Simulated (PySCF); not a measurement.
Order these species by their calculated properties.

All species are isolated and taken at one optimised geometry, non-relativistic unless stated. Electronic properties by PySCF.

The conformers computed, where there is a choice (atom-mapped SMILES and torsion angles):
- `[N:1]#[C:2][C@@H:3]1[CH2:4][CH2:5][C@@H:6]1[NH:7][SiH2:8][PH2:9]`: C5–C6–N7–Si8 112°, C6–N7–Si8–P9 17°, H–P9–Si8–N7 77°, H–P9–Si8–N7 170°
- `[F:1][C:2]([F:3])([F:4])[P:5]1[CH2:6][CH:7]([F:8])[CH2:9]1`: F1–C2–P5–C6 -83°
- `[CH2:1]=[CH:2][CH2:3][O:4][SiH2:5][C:6](=[CH2:7])[CH3:8]`: C1–C2–C3–O4 130°, C2–C3–O4–Si5 -68°, C3–O4–Si5–C6 177°, O4–Si5–C6–C7 -3°
- `[SiH3:1][SiH:2]([SiH3:3])[SiH2:4][Cl:5]`: Si1–Si2–Si4–Cl5 -2°
- `[CH3:1][C@@H:2]1[C@H:3]([C:4]#[N:5])[CH2:6][N:7]1[SiH2:8][PH2:9]`: C6–N7–Si8–P9 178°, H–P9–Si8–N7 -168°, H–P9–Si8–N7 -75°

The conformers of `O=C1C[C@@](F)(C(F)(F)F)CN1` aren't listed.

Question: Rank by smallest rotational constant, lowest first (GFN2-xTB).
A. `FC1CP(C(F)(F)F)C1`
B. `[SiH3]C#C[SiH3]`
C. `[SiH3][SiH]([SiH3])[SiH2]Cl`
D. `[SiH2](N[C@@H]1[C@H](C#N)CC1)P`
E. `C=CCO[SiH2]C(=C)C`

Answer: D (0.560 GHz), C (0.632 GHz), E (0.695 GHz), A (0.869 GHz), B (1.254 GHz).

Q: Give the two extremes of that set in cm⁻¹.

A: `N#C[C@@H]1CC[C@@H]1N[SiH2]P`: 0.0187 cm⁻¹; `[SiH3]C#C[SiH3]`: 0.0418 cm⁻¹.

Question: Rank by HOMO energy, lowest first (PBE0/pcSseg-1 at GFN2-xTB geometries).
A. `O=C1C[C@@](F)(C(F)(F)F)CN1`
B. `C=CCO[SiH2]C(=C)C`
C. `[SiH2](N1[C@@H]([C@@H](C1)C#N)C)P`
D. `N#C[C@@H]1CC[C@@H]1N[SiH2]P`

Answer: A (-7.78 eV), B (-7.37 eV), D (-7.05 eV), C (-6.83 eV).

Question: Rank by HOMO–LUMO gap, lowest first (PBE0/pcSseg-1 at GFN2-xTB geometries).
A. `N#C[C@@H]1CC[C@@H]1N[SiH2]P`
B. `O=C1C[C@@](F)(C(F)(F)F)CN1`
C. `C[C@@H]1[C@H](C#N)CN1[SiH2]P`
D. `C=CCO[SiH2]C(=C)C`

Answer: C (6.91 eV), A (7.17 eV), D (7.34 eV), B (8.22 eV).

Q: By how much do the two ends of that ranking differ?

A: By 1.31 eV, between `O=C1C[C@@](F)(C(F)(F)F)CN1` and `C[C@@H]1[C@H](C#N)CN1[SiH2]P`.

Time and hardware: 7 timed runs behind this (inputs of 10 to 20 atoms) took 8.9 s to 2.5 min of wall time each (median 55 s), on one thread of various Arm Neoverse and Intel Xeon processors (where recorded). Some hosts were shared with other jobs.
